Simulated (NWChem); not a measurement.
System: AlPH$_{6}$O$_{2}$; SMILES of its parts P.[OH][AlH][OH]

```xyz
10

Al    -0.0655    -0.8147     0.4307
H      0.1293    -0.8394     2.0082
O      1.1180    -1.4812    -0.6282
H      1.9060    -1.9285    -0.3172
O     -1.6772    -0.7349    -0.1805
H     -1.9070    -1.1026    -1.0357
P      0.1177     1.7314    -0.0641
H     -0.9209     2.4998     0.5191
H     -0.1324     2.0526    -1.4223
H      1.1899     2.6366     0.1618
```
Atoms are numbered in this order, from 1.

All runs: NWChem. All runs use the structure optimised with PBE0/def2-SVP. Static field.

Among these, which level gives the lowest value of “isotropic polarisability (bohr³)”?
A. Hartree-Fock/aug-cc-pVDZ
B. PBE/aug-cc-pVDZ
C. B3LYP/aug-cc-pVDZ

A, Hartree-Fock/aug-cc-pVDZ. Values: Hartree-Fock/aug-cc-pVDZ 58.3; B3LYP/aug-cc-pVDZ 66.5; PBE/aug-cc-pVDZ 70.5
